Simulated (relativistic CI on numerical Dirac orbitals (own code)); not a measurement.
What each ingredient does to the levels of Rg40+

Base calculation: Dirac-Coulomb-Breit CI, orbitals from a KLI potential per configuration, model QED, unscaled Slater integrals.

Configuration list (outside the closed core [Kr] 4d10 4f14): 5s2 5p6 5d3, 5s2 5p6 5d2 5f, 5s2 5p5 5d4, 5s2 5p6 5d2 5g, 5s2 5p6 5d2 6s, 5s 5p6 5d4, 5s2 5p6 5d 5f 6s, 5s2 5p6 5d2 6p, 5s 5p6 5d3 5f, 5s2 5p6 5d 5f 5g, 5s2 5p6 5d 5f2, 5s2 5p6 5f3, 5s2 5p6 5f2 5g, 5s2 5p6 5f2 6s, 5s2 5p6 5f2 6p, 5s2 5p6 5d 5g2, 5s2 5p6 5f 5g2, 5s2 5p6 5g3, 5s2 5p6 5g2 6s, 5s2 5p6 5g2 6p, 5s2 5p6 5d 6s2, 5s2 5p6 5f 6s2, 5s2 5p6 5g 6s2, 5s2 5p6 6s2 6p, 5s2 5p6 5d 5f 6p, 5s2 5p6 5f 5g 6p, 5s2 5p6 5f 6s 6p, 5s2 5p6 5f 6p2, 5p6 5d5, 5p5 5d6. Double excitations out of closed p, d and f shells are left out; levels of such configurations are missing from the list, as are those of other unlisted configurations, and high levels can miss mixing partners. These lack a partner that the ground configuration has and come out too high: 5s 5p6 5d3 5f.

Variants: (1) Breit term removed; (2) only the first 3 configurations. Shifts of the energy above 5s2 5p6 5d3 2D_3/2, in cm⁻¹, for the lowest level and the first level of each name with at least 55 % of one term (blank where a level changes its place among those of its configuration and J or its character, or is not in the variant):

```tsv
Level	Base	Δ(1)	Δ(2)
5s2 5p6 5d3 2D_3/2	0	0	0
5s2 5p6 5d3 4F_5/2	285540	+4672	-1843
5s2 5p6 5d3 4P_1/2	313662	+4622	+914
5s2 5p6 5d3 4F_7/2	594342	+9362	-2200
5s2 5p6 5d3 2P_1/2	625538	+9199	+1338
5s2 5p6 5d3 2H_11/2	636847	+9951	-2469
5s2 5p6 5d3 2F_7/2	655674	+9515	+1106
5s2 5p5 5d4 2I°_13/2	1955506	+13652	-5157
```

At this charge energies of transitions that change n are usually good to better than 1 %, and those within a shell (Δn = 0) to a few per cent. Terms inside the open d or f shell come out 10 to 20 % too wide with unscaled integrals.

Ionisation energy from the two ground configurations alone: base 1472.03 eV; Breit term removed 1473.44 eV.

LS names give the leading component of a level, which can be under half, so a name can repeat, a term be missing and a line seem to break the LS rules.

Time and hardware: 3 timed runs behind this took 0.36 to 3.4 s of wall time each, on one thread of Arm Neoverse V1. The hosts were shared with other jobs, which can slow a run.
